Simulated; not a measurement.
Reactions of C7H8F2OSn (`C[O][Sn]([F])([F])[c]1ccccc1`).

Computed with an electronic-structure code on PBE0-D4/def2-TZVP structures; ΔE is electronic, products minus reactants. CBS: MP2 limit from def2 TZ/QZ plus the TZ coupled-cluster correction, frozen cores. This one scheme is used for every species, atoms too. Functionals use def2-TZVPP. B3LYP here is the variant with VWN-RPA as its local correlation; programs differ in this. Open shells (•) are unrestricted, without spin–orbit coupling. Spin–orbit coupling would lower the free atoms: a little for C, F, O; strongly for Sn. Elements past krypton have def2 core potentials. For Ge, Sn outer-core shells are correlated without core-valence functions, so the limit isn't a true one: a few kJ/mol of doubt a bond, and 10 to 20 or more in all where bonds break to atoms. Scalar relativity is left out up to krypton. One conformer a species, not always the lowest.

| reaction | HF/CBS(def2) (kcal/mol) | CCSD(T)/def2-SVP (kcal/mol) | ωB97M-V (kcal/mol) | B3LYP-D4 (kcal/mol) |
| --- | --- | --- | --- | --- |
| `C[O][Sn]([F])([F])[c]1ccccc1` + CH₃NH₂ → `C[O][Sn]([NH2])([F])[F]` + `Cc1ccccc1` | -14.2 | -11.3 | -13.4 | -12.4 |
| `C[O][Sn]([F])([F])[c]1ccccc1` + `OCC(F)(F)F` → `C[O][Sn]([OH])([F])[F]` + `FC(F)(F)Cc1ccccc1` | -17.9 | -16.0 | -17.8 | -16.7 |
| `C[O][Sn]([F])([F])[c]1ccccc1` → 7 C• + 2 F• + 8 H• + O• + Sn• | 1446.1 | 1902.5 | 2001.3 | 1996.8 |
| `C[O][Sn]([F])([F])[c]1ccccc1` + GeH₄ → `C[O][Sn]([F])([F])[GeH3]` + `c1ccccc1` | -17.2 | -13.2 | -16.1 | -16.7 |
| `C[O][Sn]([F])([F])[c]1ccccc1` + `[GeH3][c]1ccccc1` → `C[O][Sn]([F])([F])[GeH3]` + `c1ccc(-c2ccccc2)cc1` | -16.0 | -17.8 | -16.9 | -18.3 |
| `C[O][Sn]([F])([F])[c]1ccccc1` + NH₃ → `C[O][Sn]([NH2])([F])[F]` + `c1ccccc1` | -5.2 | -0.1 | -1.3 | -0.6 |
| `C[O][Sn]([F])([F])[c]1ccccc1` + `FB(F)F` → `C[O][Sn]([F])([F])[F]` + `FB(F)c1ccccc1` | 17.0 | 23.2 | 18.7 | 18.8 |
| `C[O][Sn]([F])([F])[c]1ccccc1` + CH₃OH → `C[O][Sn]([F])([F])[O]C` + `c1ccccc1` | -6.3 | -1.8 | -2.0 | -2.1 |
| `C[O][Sn]([F])([F])[c]1ccccc1` → `C[O][Sn][F]` + `Fc1ccccc1` | 13.3 | 14.7 | 13.4 | 9.3 |
| `C[O][Sn]([F])([F])[c]1ccccc1` + H₂O → `C[O][Sn]([OH])([F])[F]` + `c1ccccc1` | -8.7 | -2.4 | -3.5 | -3.0 |

**Question.** Give the CCSD(T)/CBS values in the same order. (Estimate.)

**Answer.** Computed: -13.2, -18.4, 2003.1, -15.1, -15.2, -0.5, 19.4, -2.2, 18.9, -2.3 kcal/mol.

Largest T1 diagnostic: 0.017, for `C[O][Sn][F]`.

Wall-clock times of runs on species here (3 to 22 atoms): PBE0-D4/def2-TZVPP single point (21 runs), 0.2 to 8 s each on 2 to 4 threads, plus one NVIDIA H100 GPU for 8 of the runs; CCSD(T)/def2-SVP single point (21 runs), 0.15 to 32 s each on 2 to 4 threads, plus one NVIDIA H100 GPU for 9 of the runs; CCSD(T)/def2-TZVPP single point (21 runs), 0.3 s to 5.5 min each on 2 to 4 threads, plus one NVIDIA H100 GPU for 11 of the runs; PBE0-D4/def2-TZVP vibrational analysis (17 runs), 0.8 s to 4.7 min each on 2 to 4 threads, plus one NVIDIA H100 GPU for 7 of the runs. They ran on various AMD EPYC, Arm Neoverse and Intel Xeon processors (where recorded). Some hosts and some GPUs were shared, so the times are rough. The program was a development build.
